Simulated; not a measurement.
Someone proposes this structure and relaxes it. H6S2Si2 (intended: SMILES [SiH3]SS[SiH3]), flat 2D drawing taken as the geometry.

```xyz
10

Si     2.8340     0.0000     0.0000
S      0.8097    -0.7012     0.0000
S     -0.8097     0.7012     0.0000
Si    -2.8340     0.0000     0.0000
H      3.3153    -1.3895     0.0000
H      2.3527     1.3893     0.0000
H      4.2233     0.4813     0.0000
H     -3.3153     1.3895     0.0000
H     -2.3527    -1.3893     0.0000
H     -4.2233    -0.4813     0.0000
```
Charge 0, spin multiplicity 1.

Level of theory: PBE0/def2-TZVP, restricted.

After 7 energy evaluations the energy has fallen by 68.0 kJ/mol and the intended bonds are there. The end point (C2h): saddle of order 2, 1061i, 1013i cm⁻¹. The lowest imaginary mode moves mainly H7, H10, H8, H5, H9. The symmetry of the start probably held the run here.
Followed downhill from there, the structure relaxes by a further 500.2 kJ/mol and now the bonds are those of the previous point (now against before: sorted bond angles differing by up to 64°; Si–S–S–Si torsions 98° against 180°). The end point (C2): minimum.

Final geometry:
Bonds (Å): Si1–S2 2.144, Si1–H5 1.486, Si1–H6 1.483, Si1–H7 1.483, S2–S3 2.082, S3–Si4 2.144, Si4–H8 1.486, Si4–H9 1.483, Si4–H10 1.483; angles (°): S2–Si1–H5 105.4, S2–Si1–H6 110.3, S2–Si1–H7 110.2, H5–Si1–H6 110.5, H5–Si1–H7 110.5, H6–Si1–H7 109.9, Si1–S2–S3 97.1, S2–S3–Si4 97.1, S3–Si4–H8 105.4, S3–Si4–H9 110.3, S3–Si4–H10 110.2, H8–Si4–H9 110.5, H8–Si4–H10 110.5, H9–Si4–H10 109.9.

Bonds are judged by distance (1.2 times the sum of covalent radii, 1.32 for bridging hydrogen, 1.5 where pieces are held stiffly; atoms across a flat four-ring of two O, N, S or halogen bridges, and doubly bridged s-block atoms, are not joined).
